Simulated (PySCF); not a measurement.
# FrSe from Hartree–Fock to correlated methods

State: ²Π (doublet), unpaired electrons π ↑. Set-up: Fr cc-pVTZ-X2C, Se cc-pVTZ-DK; spin-free X2C with a Gaussian nucleus (PySCF 2.14). De refers to Fr + Se in their high-spin ground configurations, without counterpoise correction. The functionals are run spin-unrestricted. A positive dipole means Fr(−)Se(+).

```
      Level  Re (Å)  ωe (cm⁻¹)  De (eV)   μ (D)  CPU s a point (SCF and correlation, without the integrals)
        UHF   3.383        115     1.49  -12.15                                                         4.6
    UHF-MP2   3.258        123     2.34     n/a                                                         9.4
UHF-SCS-MP2   3.282        121     2.33     n/a                                                         n/a
        LDA   3.190        128     2.84   -9.21                                                         2.6
        PBE   3.264        119     2.50   -9.55                                                         3.9
       PW91   3.261        120     2.55   -9.49                                                         2.8
       BP86   3.270        119     2.51   -9.76                                                         2.8
     r²SCAN   3.276        120     2.59  -10.48                                                         5.1
       PBE0   3.257        123     2.46  -10.29                                                           8
       MN15   3.264        122     2.36  -10.67                                                         8.8
      ωB97X   3.298        122     2.75  -11.23                                                          72
```

Question: What does a quarter of exact exchange do here, going from PBE to PBE0?

Answer: PBE0 less PBE: -0.7 pm in Re, +3.4 % in ωe, -0.04 eV in De. Exact exchange removes part of the self-interaction that spreads semilocal densities, and in most molecules shortens and stiffens the bond and lowers De.

Question: What does the step from GGA to meta-GGA do here, going from PBE to r²SCAN?

Answer: r²SCAN less PBE: +1.2 pm in Re, +0.8 % in ωe, +0.09 eV in De. 

Question: What does the gradient correction do here, going from LDA to PBE?

Answer: PBE less LDA: +7.4 pm in Re, -7.0 % in ωe, -0.34 eV in De. The gradient correction favours the more uneven density of free atoms, so it tends to lengthen bonds and takes away much of the overbinding of LDA; so it does here.

Correlated steps freeze 43 core orbitals. Spin–orbit coupling is left out, which matters for elements this heavy, above all for dissociation energies. Counting both spins, an empty level lies below a filled one in some of these solutions, because spin and occupation are held. The state is the lowest determinant that a PBE0 search found; another state may lie lower at other levels.

The whole job (state search and all levels along the bond) took about 28 min on 2 threads of Arm Neoverse V1 (shared host), peak memory 7.6 GiB.
